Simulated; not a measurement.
CH4AlFGe, SMILES `F[CH]1[AlH][GeH2]1`. Total charge 0; spin multiplicity 1.

```xyz
8

F    -2.0198   -0.5671    0.5723
C    -0.7714    0.0038    0.5811
Al    0.0560    1.4931   -0.3539
Ge    0.9030   -0.7570   -0.3122
H    -0.4039    0.0623    1.6223
H    -0.1635    2.9038   -1.0409
H     0.6202   -1.4829   -1.6450
H     1.7795   -1.6560    0.5764
```

Task: List the harmonic frequencies (cm⁻¹, unscaled) at PBE0-D4/def2-TZVP. (An estimate is asked.)

Result: Computed: 175, 220, 289, 318, 339, 428, 487, 577, 582, 633, 848, 864, 1114, 1294, 1921, 2108, 2129, 2959.

Task: Is this a minimum?

Result: Yes, all 18 modes are real.

Task: Give the ideal-gas thermochemistry at 298.15 K and 1 bar (rigid rotor, harmonic oscillator; point group C1, symmetry number 1).

Result: Zero-point energy 103.4 kJ/mol; H(298) − E = 122.5 kJ/mol; entropy 332.2 J/(mol·K), of which translation 170.0, rotation 113.3, vibration 49.0; G(298) − E = 23.4 kJ/mol.

Wall-clock times of runs on this molecule (8 atoms): PBE0-D4/def2-TZVP relaxation, 54 s; PBE0-D4/def2-TZVP vibrational analysis, 2.8 min. They ran on 2 threads of Arm Neoverse V1. The hosts were shared, and the program was a development build.
